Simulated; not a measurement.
The numbers below are computed, except where a source is named.
Task: Ionisation of neutral radium, [Rn] 7s2, to [Rn] 7s1 as the strength of local exchange is varied. Code: a radial shooting solver on a logarithmic mesh with Libxc functionals. Model: Dirac Kohn-Sham, Slater X-alpha exchange (alpha = 2/3 is LDA exchange), no correlation, spin-unpolarised, spherical densities, point nucleus.

| alpha | E(Ra) (hartree) | exchange (hartree) | IE (eV) | -e of the level emptied (eV) | <r> of it (bohr) |
|---|---|---|---|---|---|
| 0.667 | -25028.3217 | -419.5657 | 4.814 | 2.641 (7s1/2) | 4.842 |
| 0.773 | -25095.0880 | -487.5364 | 5.311 | 3.086 (7s1/2) | 4.671 |
| 0.885 | -25165.8261 | -559.7391 | 5.861 | 3.586 (7s1/2) | 4.508 |
| 0.889 | -25168.3561 | -562.3250 | 5.881 | 3.605 (7s1/2) | 4.502 |
| 0.909 | -25181.0100 | -575.2625 | 5.982 | 3.697 (7s1/2) | 4.474 |
| 1.015 | -25248.1809 | -644.0412 | 6.529 | 4.204 (7s1/2) | 4.335 |
| 1.026 | -25255.1616 | -651.1989 | 6.587 | 4.258 (7s1/2) | 4.321 |
| ? | -25091.9347 | -484.3222 | 5.287 | 3.065 (7s1/2) | 4.679 |

Which alpha was used in the last row?

Result: alpha = 0.768. NIST Atomic Spectra Database: 5.278 eV (measured). The Delta-SCF value meets it near alpha = 0.77. Spin polarisation and multiplet splitting are left out, so open shells lie too high by an amount that depends on their filling.

Beside tabulated values, note that spin-unpolarised runs miss the spin-polarisation part of the exchange energy of open shells.

Timing: 16 timed runs behind this took 0.23 to 0.26 s of wall time each (median 0.25 s), on one thread (processor not recorded).
